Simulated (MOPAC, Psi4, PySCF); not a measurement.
Interaction energy of C4H12Ge ··· CO (SMILES C[C](C)(C)[GeH3] and [C-]#[O+]), singlet. Monomers: optimised at B3LYP-D3(BJ) (def2-SVP and def2-TZVP), held rigid. Orientation: lowest of the rigid-body minima from ten starts at GFN2-xTB. R is the distance of the centres of mass, along which the second monomer moves. The table gives interaction energies.

| R / Å | A | B | C |
|---|---|---|---|
| 3.26 | 77.42 | 70.24 | 43.06 |
| 3.46 | 43.57 | 39.06 | 19.00 |
| 3.65 | 22.70 | 20.66 | 6.87 |
| 3.84 | 9.37 | 9.26 | 0.86 |
| 4.05 | 0.77 | 1.89 | -1.83 |
| 4.36 | -4.52 | -3.05 | -2.38 |
| 4.66 | -5.27 | -4.35 | -1.75 |
| 5.14 | -3.58 | -3.75 | -0.83 |
| 5.87 | -1.06 | -1.90 | -0.34 |
| 6.83 | -0.12 | -0.63 | -0.17 |
| 8.16 | -0.02 | -0.16 | -0.08 |

Energies in kJ/mol.

Problem. Assign the columns to these levels of theory: PBE-D3(BJ)/def2-TZVP, counterpoise-corrected in Psi4; MOPAC 23.2.5 with PM6, restricted, heats of formation; PySCF with restricted B3LYP/3-21G, no counterpoise correction.

Solution. A is RKS-B3LYP/3-21G; B is PBE-D3(BJ)/def2-TZVP; C is PM6.
